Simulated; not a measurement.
The numbers below are computed, except where a source is named.
Correlation energies from several functionals, in hartree. Species: Mn [Ar] 3d5 4s2; Lr100+ [He] 2s1. Level of theory: non-relativistic Kohn-Sham, exchange-only LDA, spin-polarised, spherical densities, point nucleus (a radial shooting solver on a logarithmic mesh with Libxc functionals). Every spin shell is full or empty, so the densities are truly spherical. Functionals are evaluated on that one density, not self-consistently.

| functional | Mn | Lr100+ |
|---|---|---|
| PW92 | -2.0491 | -0.42181 |
| PZ | -2.0383 | -0.42272 |
| Wigner | -1.2105 | -0.12010 |
| PBE | -1.0388 | -0.058648 |
| LYP | -1.0828 | -0.097352 |
| PW91 | -1.1342 | -0.10150 |
| AM05 | -1.8764 | -0.36934 |
| OP (B88) | -1.0345 | -0.092493 |
| TPSS | -1.0431 | -0.057300 |
| revTPSS | -1.0650 | -0.059042 |
| SCAN | -1.0566 | -0.063741 |
| r2SCAN | -1.0647 | -0.063890 |
| Tao-Mo | -0.97918 | -0.041678 |

Run times: of two timed runs behind this, the shorter took 0.06 s of wall time and the longer 0.18 s, on one thread (processor not recorded).
